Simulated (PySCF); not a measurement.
Input and output

[Eu(N2)2]3+ (singlet in the valence; each metal's 4f electrons, 6 of them, lie in its core potential, out of spins and levels). PySCF 2.14.0, RKS revPBE, Eu lcecp-1-SVP with ECP52, N def2-SVP; non-relativistic Hamiltonian with scalar-relativistic core potentials where named; density fitting; no spin-orbit coupling. Purpose: level revPBE.

```python
mol = gto.M(atom='''
Eu    -0.66317    -0.99047     0.00000
N      0.10163     0.15179     2.04384
N      0.44163     0.65959     2.97871
N      0.10163     0.15179    -2.04384
N      0.44163     0.65959    -2.97871''',
    basis={'Eu': 'lcecp-1-SVP', 'N': 'def2-SVP'},
    ecp={'Eu': 'lcecp-1-SVP'},
    charge=3, spin=0)
mf = dft.RKS(mol, xc='PBE_R,PBE')
mf.grids.atom_grid = (75, 302)  # f atoms: unpruned, at least (60, 302)
mf = mf.density_fit()  # fitting sets: Eu AutoAux, N def2-universal-JKFIT
mf.conv_tol = 1e-08; mf.max_cycle = 55
mf.kernel(dm0)  # dm0: converged density of the relaxed state
mf.nuc_grad_method().kernel()
```

Run from Python with OMP_NUM_THREADS=2; the lines above give its settings. Where DIIS fails, smearing, a level shift and second-order steps follow.
It took 2.7 s on 2 threads of Intel(R) Xeon(R) 6975P-C (Granite Rapids), on a shared host, from an already converged density.

(1) Where do the frontier levels lie, over both spins?

(2) What are the Mulliken charges and spins?

(3) What forces act on the atoms (eV/Å)?

The geometry was relaxed with TPSS (Eu lcecp-1-SVP with ECP52, N def2-SVP).

An lcecp potential fixes the number of 4f electrons, so in runs with it no electron can move into or out of that shell.

Results:

(1) HOMO -25.11 eV, LUMO -20.82 eV. The 4f levels lie in the core potential and are missing.

(2) 
| atom | charge (e) | spin (e) |
| --- | --- | --- |
| Eu1 | 2.407 | 0.000 |
| N2 | -0.043 | 0.000 |
| N3 | 0.339 | 0.000 |
| N4 | -0.043 | 0.000 |
| N5 | 0.340 | 0.000 |
The spin of the 4f electrons in the core isn't counted.

(3) 
```
Eu  -0.07 -0.10  0.00
N   -0.20 -0.30 -0.57
N    0.24  0.35  0.65
N   -0.20 -0.30  0.57
N    0.24  0.35 -0.65
```
Forces carry noise of the integration grid, about 0.01 to 0.03 eV/Å.
